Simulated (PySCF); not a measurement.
Choosing a molecule for a target property.

Species are written as SMILES; each is one conformer at its optimised geometry, gas phase (atoms past krypton carry core potentials, spin–orbit coupling is left out). Electronic properties by PySCF.

Dipoles, sizes and rotational constants follow the conformer. The torsions of the flexible species, by atom-mapped SMILES:
- `[CH3:1]/[CH:2]=[C:3](/[CH3:4])[CH2:5][CH3:6]`: C2–C3–C5–C6 -96°
- `[CH2:1]=[CH:2][CH2:3][CH:4]([CH3:5])[CH3:6]`: C1–C2–C3–C4 -122°, C2–C3–C4–C5 62°

**Question.** Wanted: lowest singlet excitation above 7 eV (TDDFT wB97X-D/def2-SVPD) and HOMO energy above -11 eV (wB97X-D/def2-SVPD), at PBE0-D3(BJ)/def2-SVP geometries. Which candidate meets both?
A. `C/C=C(/C)CC`
B. `[H][Sn]([O]C)([O]C)[O]C`
C. `[O]=[Tc](=[O])(=[O])[OH]`
D. `N#Cc1scc2ccccc12`
E. `[CH3+]`
F. `C=CCC(C)C`

**Answer.** F. Computed values:
```
                 species  lowest singlet excitation  HOMO energy
        N#Cc1scc2ccccc12                    3.69 eV     -8.18 eV
[O]=[Tc](=[O])(=[O])[OH]                    4.11 eV    -11.89 eV
 [H][Sn]([O]C)([O]C)[O]C                    5.85 eV     -9.77 eV
                  [CH3+]                    6.02 eV    -23.58 eV
             C/C=C(/C)CC                    6.72 eV     -8.42 eV
               C=CCC(C)C                    7.38 eV     -9.21 eV
```

**Question.** Wanted: electronic spatial extent ⟨r²⟩ about the centre of nuclear charge below 400 bohr² (wB97X-D/def2-SVPD) and HOMO–LUMO gap above 12 eV (wB97X-D/def2-SVPD), at PBE0-D3(BJ)/def2-SVP geometries. Which candidate meets both?
A. `[CH3+]`
B. `C(/CC)(C)=C/C`
C. `c1c2c(c(C#N)s1)cccc2`
D. `C(=C)CC(C)C`

**Answer.** A. Computed values:
```
             species  electronic spatial extent ⟨r²⟩ about the centre of nuclear charge  HOMO–LUMO gap
              [CH3+]                                                           23 bohr²       12.90 eV
       C(/CC)(C)=C/C                                                          745 bohr²       10.70 eV
         C(=C)CC(C)C                                                          787 bohr²       11.33 eV
c1c2c(c(C#N)s1)cccc2                                                         1815 bohr²        7.25 eV
```

Run times: 6 timed runs behind this (TDDFT wB97X-D/def2-SVPD; inputs of 4 to 18 atoms) took 2.1 s to 3.4 min of wall time each (median 78 s), on one thread of Arm Neoverse N1 or Arm Neoverse V1 (where recorded). Some hosts were shared with other jobs.
